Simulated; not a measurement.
Results of a calculation; reference values are marked as such.
Species: neutral copper. Configuration: [Ne] 3s2 3p4 3d10 4s1 4f2 (not the ground configuration).

Code: a radial shooting solver on a logarithmic mesh with Libxc functionals. Model: Dirac Kohn-Sham, BP86, spin-unpolarised, spherical densities, point nucleus; open shells fill j = l - 1/2 first.

Energy parts (hartree):
| part | energy |
|---|---|
| total | -1649.16202 |
| kinetic | 1677.89173 |
| electron-nucleus | -3947.56225 |
| Hartree | 687.31605 |
| exchange-correlation | -66.80755 |

Orbitals (lengths in bohr, moments of r in powers of bohr; r(max) is where P^2 peaks):
orbital  occ.  eigenvalue (hartree)   r(max)  small-component weight
1s1/2       2             -326.7260  0.03410                1.09e-02
2s1/2       2             -40.23444   0.1965                2.07e-03
2p1/2       2             -35.42073   0.1561                2.06e-03
2p3/2       4             -34.66421   0.1588                2.03e-03
3s1/2       2              -5.30553   0.6110                4.66e-04
3p1/2       2              -3.79666   0.6103                4.21e-04
3p3/2       2              -3.69832   0.6181                4.12e-04
3d3/2       4              -1.19912   0.5846                2.96e-04
3d5/2       6              -1.18695   0.5873                2.93e-04
4s1/2       1              -0.71109    1.874                6.37e-05
4f5/2       2              -0.02474    9.322                2.43e-06
4f7/2       0              -0.02474    9.322                2.43e-06

The highest occupied level is 4f5/2 at -0.673 eV. Summed over all electrons, <r^2> = 271.3 bohr^2, which gives a Langevin (diamagnetic) susceptibility term of -215 x 10^-6 cm^3/mol. The density falls to 0.001 e/bohr^3 at r = 3.43 bohr.

Run time: the calculation behind this needed 0.12 s (wall time) on one thread (processor not recorded).
